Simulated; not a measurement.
Consider the ligand exchange at a Zn–N bond: `FC[NH][ZnH]` + CH₃OH → `C[O][ZnH]` + `NCF`.

Gas-phase electronic energies from the program, PBE0-D4/def2-TZVP geometries. CBS: MP2 limit from def2 TZ/QZ plus the TZ coupled-cluster correction, frozen cores. This one scheme is used for every species. DFT in def2-TZVPP. B3LYP here is the variant with VWN-RPA as its local correlation; programs differ in this. Scalar relativity is left out up to krypton. One conformer a species, not always the lowest.

(1) Is it downhill or uphill in electronic energy at CCSD(T)/CBS, and by how much? (Estimate.)

(2) What do these levels give: B3LYP-D4, ωB97X-V, PBE, r2SCAN, B3LYP, HF/def2-TZVPP, MP2/def2-TZVPP, HF/def2-QZVPP, MP2/def2-QZVPP, SCS-MP2/def2-QZVPP, HF/CBS(def2), CCSD/CBS(def2)? (An estimate is asked.)

Largest T1 diagnostic among the species: 0.017.

Results:

(1) Computed: Downhill: ΔE = -4.7 kcal/mol.

(2) The program gave: B3LYP-D4 -5.5, ωB97X-V -5.2, PBE -5.2, r2SCAN -5.7, B3LYP -5.8, HF/def2-TZVPP -6.5, MP2/def2-TZVPP -4.2, HF/def2-QZVPP -6.8, MP2/def2-QZVPP -4.5, SCS-MP2/def2-QZVPP -4.9, HF/CBS(def2) -6.8, CCSD/CBS(def2) -4.9 kcal/mol.

In def2-TZVPP, CCSD(T) changes the Hartree–Fock value by +2.0 kcal/mol (the triples alone add +0.2 kcal/mol) and MP2 changes it by +2.3 kcal/mol.

Wall-clock times of runs on species here (6 to 8 atoms): PBE0-D4/def2-TZVPP single point (4 runs), 1.1 to 2 s each on 2 to 4 threads; CCSD(T)/def2-QZVPP single point, 87 s on 2 threads. They ran on various AMD EPYC, Arm Neoverse and Intel Xeon processors (where recorded). Some hosts were shared, and the program was a development build.
